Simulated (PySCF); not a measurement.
Input of a run (PBE0-D3(BJ)/def2-SVP geometry optimisation, gas phase (PySCF 2.14.0)), started from GFN2-xTB:
```
{"job": {"xc": "PBE0", "basis": "def2-SVP", "d3": "d3bj", "grid": 1, "kind": "geom"}, "charge": 0, "multiplicity": 1}
C     -0.011508    -0.621216     2.368548
C     -0.008988    -0.938107     1.079508
C      0.201624     0.012351    -0.010446
C      0.911800     1.253074     0.322059
C      0.702335     2.432184    -0.245756
C     -0.186564    -0.226752    -1.273208
C     -0.939830    -1.404724    -1.788955
H      0.123530     0.390804     2.712307
H     -0.164895    -1.366113     3.131312
H     -0.169523    -1.968298     0.791921
H      1.656208     1.161730     1.102774
H     -0.050840     2.578009    -1.002248
H      1.271656     3.303101     0.032275
H      0.060876     0.506957    -2.029783
H     -1.800691    -1.062405    -2.363479
H     -0.308089    -1.982883    -2.465418
H     -1.294100    -2.055682    -0.996131
```

Output (energies in Eh, forces in Eh/bohr):
```
step   0  E = -272.17770031  max force = 0.011551
step   1  E = -272.18055324  max force = 0.002540
step   2  E = -272.18058913  max force = 0.001714
step   3  E = -272.18066917  max force = 0.001601
step   4  E = -272.18070805  max force = 0.001037
step   5  E = -272.18069437  max force = 0.001243
step   6  E = -272.18073531  max force = 0.000265
step   7  E = -272.18073912  max force = 0.000480
step   8  E = -272.18073967  max force = 0.000203
optimisation converged
```

Task: Summarise the run.

Result: The energy falls by 0.083 eV over 9 energy and gradient evaluations, the largest force component goes from 0.0116 to 2.0e-04 Eh/bohr, and the atoms move by 0.133 Å rms after alignment. Among the bonds, C1–H8, C5–H12 and C5–H13 change most and about equally (+0.016 to +0.017 Å). Bonds longer at the end by more than 0.005 Å: 14 of 16; shorter: 0. Among the dihedrals that turn most is H10–C2–C3–C4, from -157° to -170°. The energy rose by more than 1e-6 Eh at step 5. The first step brought 94 % of the lowering.

Task: What are the final bond lengths?

Result: C1=C2 1.341 Å, C2–C3 1.466 Å, C3–C4 1.476 Å, C4=C5 1.337 Å, C3=C6 1.355 Å, C6–C7 1.489 Å, C1–H8 1.093 Å, C1–H9 1.092 Å, C2–H10 1.094 Å, C4–H11 1.097 Å, C5–H12 1.094 Å, C5–H13 1.093 Å, C6–H14 1.096 Å, C7–H15 1.103 Å, C7–H16 1.103 Å, C7–H17 1.097 Å. Numbering counts from 1 in the input's order; the species is `C=CC(C=C)=CC` (3-ethylidene-1,4-pentadiene).

The run used 148 basis functions and 59 SCF cycles in all. Hardware: Arm Neoverse V2, one thread, shared host. Cost: 68 s of wall time.

PBE0-D3(BJ)/def2-SVP frequencies: not computed here. The numbers are those of one conformer.
